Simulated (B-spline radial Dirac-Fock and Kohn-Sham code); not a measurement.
**Diagram lines of At⁺**

System: astatine as At⁺, configuration [Xe] 4f14 5d10 6s2 6p4.

Level of theory: Dirac-Fock ΔSCF + Breit + QED; a B-spline atomic structure program. A line energy is the difference of two single-hole energies; the list is a selection of electric-dipole transitions between resolved j subshells. No correlation.

```csv
line,energy (eV),wavelength (Å)
K-O2,95572.3,0.12973
K-N3,94961.0,0.13056
K-N2,94813.7,0.13077
K-M3,92303.2,0.13432
K-M2,91718.1,0.13518
K-L3,81512.2,0.15211
K-L2,78942.3,0.15706
L1-O2,17340.9,0.71498
L2-P1,16761.5,0.73970
L2-O4,16736.4,0.74080
L1-N3,16729.5,0.74111
L1-N2,16582.3,0.74769
L2-O1,16578.1,0.74788
L2-N4,16245.7,0.76318
L2-N1,15731.3,0.78813
L3-P1,14191.6,0.87365
L3-O5,14170.4,0.87495
L3-O4,14166.5,0.87519
L1-M3,14071.8,0.88108
L3-O1,14008.2,0.88509
```

Values without a named source are computed, but for edge energies of neutral atoms, which are taken from tables.
